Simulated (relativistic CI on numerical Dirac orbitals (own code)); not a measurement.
Db65+: what numerical and physical settings do to a radial Dirac CI calculation

Reference input:

```
atom Db  Z=105  charge=65  electrons=40
nucleus A=268  rms_radius_fm=5.9599
hamiltonian dirac-coulomb  breit=on  qed=on  c_scale=1
orbitals kli  potential=per-configuration
slater_scale 1
correlation none
mixing on
grid step=0.0125 r_max=2.3
scf mixing=0.4 start=green max_iterations=150 tolerance=2e-08 node_fill=0.05
configurations
  [Kr] 4d4
end
```

Computed lowest total energy -36030.96802 Ha, first excitation 870991.5 cm⁻¹, 10 SCF steps. Runs with settings changed; * marks those that are bad on purpose:

| Changed | Outcome | Lowest level | ΔE (Ha) | First excitation (cm⁻¹) | SCF steps | Message |
| --- | --- | --- | --- | --- | --- | --- |
| grid step 0.04 | converged | 4d⁴ ³P0 | 0.000846 | 870990.2 | 10 |  |
| SCF tolerance 1e-05, start potential previous | converged | 4d⁴ ³P0 | 8.79e-07 | 870991.4 | 8 |  |
| Slater scale 0.6 | converged | 4d⁴ ³P0 | 0.0747 | 892112.3 | 10 |  |
| nuclear radius 595.9948 fm * | converged | 4d⁴ ³P0 | 7770 | 899308.9 | 10 |  |
| SCF tolerance 0.05 * | converged | 4d⁴ ³P0 | -0.00298 | 871017.0 | 5 |  |
